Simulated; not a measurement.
Consider the formal exchange of groups at the Si–N bond: `N[SiH](O)O` + `CCSC` → `CS[SiH](O)O` + `CCN`.

Computed with an electronic-structure code on PBE0-D4/def2-TZVP structures; ΔE is electronic, products minus reactants. CBS: MP2 limit from def2 TZ/QZ plus the TZ coupled-cluster correction, frozen cores. This one scheme is used for every species. DFT in def2-TZVPP. One conformer a species, not always the lowest.

```tsv
species	PBE-D4 energy (Eh)
`N[SiH](O)O`	-497.56999
`CCSC`	-517.04606
`CS[SiH](O)O`	-879.55975
`CCN`	-135.04570
```

Task: Work out ΔE.

Result: ΔE = (-879.55975) + (-135.04570) − (-497.56999) − (-517.04606) = 0.01060 Eh = +0.29 eV. CCSD(T)/CBS gives +0.41 eV.

Largest T1 diagnostic among the species: 0.011.

Wall-clock times of runs on species here: PBE0-D4/def2-TZVP vibrational analysis (3 runs), 47 s to 2.1 min each. They ran on 2 to 4 threads of AMD EPYC 7R13 or Intel Xeon Platinum 8175M (where recorded). Some shared hosts; development build.
